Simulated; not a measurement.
Results of a calculation; reference values are marked as such.
Kinetic energies: the exact non-interacting value of the Kohn-Sham orbitals and orbital-free approximations, as 100 (|E| - |E exact|)/|E exact|, negative where the magnitude is too small. Species: P [Ne] 3s2 3p3; Er27+ [Kr] 4d5; Be3+ 1s1; Hs+ [Rn] 5f14 6d5 7s2. Level of theory: non-relativistic Kohn-Sham, LDA (Slater exchange, Perdew-Wang correlation), spin-polarised, spherical densities, point nucleus (a radial shooting solver on a logarithmic mesh with Libxc functionals). Every spin shell is full or empty, so the densities are truly spherical. Functionals are evaluated on that one density, not self-consistently.

| functional | P | Er27+ | Be3+ | Hs+ |
|---|---|---|---|---|
| exact (hartree) | 339.244 | 12143.2 | 7.83616 | 37538.0 |
| Thomas-Fermi | -7.39 | -5.05 | -8.40 | -4.18 |
| von Weizsacker | -38.24 | -61.16 | 0.00 | -68.03 |
| TF + vW | +54.38 | +33.79 | +91.60 | +27.79 |
| TF + vW/9 | -0.52 | -0.74 | +2.71 | -0.63 |
| TF + vW/5 | +4.97 | +2.72 | +11.60 | +2.22 |
| LC94 | +0.16 | -0.01 | +2.21 | +0.04 |
| APBEK | +0.29 | +0.02 | +2.05 | +0.05 |
| revAPBEK | +0.66 | +0.18 | +2.94 | +0.17 |
| Perdew 92 | -0.51 | -0.73 | +2.73 | -0.62 |
| Thakkar | -0.03 | -0.73 | +2.41 | -0.85 |
| Pearson | -1.61 | -0.95 | -2.37 | -0.75 |
| LKT | +31.24 | +17.71 | +62.53 | +14.21 |
| PG1 | +25.34 | +13.87 | +55.20 | +11.05 |
| DePristo-Kress | +0.05 | -0.20 | +2.87 | -0.20 |
| Ernzerhof | +0.12 | -0.47 | +6.62 | -0.45 |

Cost: 4 timed runs behind this took 0.09 to 0.51 s of wall time each, on one thread (processor not recorded).
